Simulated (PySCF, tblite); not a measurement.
Isomers of C2H12SSi4. Calculated harmonic vibrations of the isolated species, GFN2-xTB (tblite), most abundant isotopes, no scaling. Errors from tens to a few hundred cm⁻¹ against measured bands are possible. Modes of hydrogen on silicon can be 10 to 20 % off. One conformer each.

Electronic energies: PBE0/pcSseg-1 single points on the GFN2-xTB geometries (PySCF, gas phase).

| SMILES | electronic energy, lowest = 0 (kJ/mol) |
| --- | --- |
| CS[Si@@H]1[SiH2][SiH2][Si@H]1C | 61.5 |
| CC[Si@]1([SiH3])[SiH2][SiH2]S1 | 0.0 |
| C=CS[SiH2][SiH2][SiH2][SiH3] | 192.1 |
| C=C[Si]([SiH3])([SiH3])S[SiH3] | 111.5 |
| CS[Si@H]1[SiH2][Si@@H](C)[SiH2]1 | 60.5 |
| CS[Si]1(C)[SiH2][SiH2][SiH2]1 | 51.3 |

Task: How do GFN2-xTB zero-point energies change the relative energies?

Result: 
```csv
SMILES,ZPE (kJ/mol),of it from modes above 1550 cm⁻¹,electronic (kJ/mol),"with ZPE, lowest = 0 (kJ/mol)",lowest mode (cm⁻¹),rings
CC[Si@]1([SiH3])[SiH2][SiH2]S1,325.7,183.0,0.0,0.0,18,1
CS[Si]1(C)[SiH2][SiH2][SiH2]1,326.1,187.1,51.3,51.8,37,1
CS[Si@H]1[SiH2][Si@@H](C)[SiH2]1,326.8,186.9,60.5,61.6,49,1
CS[Si@@H]1[SiH2][SiH2][Si@H]1C,326.8,186.8,61.5,62.6,44,1
C=C[Si]([SiH3])([SiH3])S[SiH3],304.2,186.5,111.5,90.0,15i,0
C=CS[SiH2][SiH2][SiH2][SiH3],303.9,183.9,192.1,170.2,7i,0
```

The zero-point energies span 22.9 kJ/mol, from `C=CS[SiH2][SiH2][SiH2][SiH3]` to `CS[Si@H]1[SiH2][Si@@H](C)[SiH2]1`. Slightly imaginary modes are left out of the zero-point energy: `C=C[Si]([SiH3])([SiH3])S[SiH3]` 14.8i cm⁻¹ and `C=CS[SiH2][SiH2][SiH2][SiH3]` 7.2i cm⁻¹. The order is unchanged.

Task: And how do the electronic energies of GFN2-xTB itself compare?

Result: `CC[Si@]1([SiH3])[SiH2][SiH2]S1` 0.0; `CS[Si]1(C)[SiH2][SiH2][SiH2]1` 148.0; `CS[Si@H]1[SiH2][Si@@H](C)[SiH2]1` 145.4; `CS[Si@@H]1[SiH2][SiH2][Si@H]1C` 142.9; `C=C[Si]([SiH3])([SiH3])S[SiH3]` 32.9; `C=CS[SiH2][SiH2][SiH2][SiH3]` 130.3 kJ/mol, lowest = 0. Against the energies above, taken from the same isomer `CC[Si@]1([SiH3])[SiH2][SiH2]S1`, the largest difference is 96.7 kJ/mol.

Wall-clock times with 19 atoms in the input: PBE0/pcSseg-1 NMR shielding in PySCF (6 runs), 45 to 82 s each. They ran on one thread of Arm Neoverse N1 or Arm Neoverse V2. The times give a sense of scale. The hosts were shared with other jobs, which can slow a run.
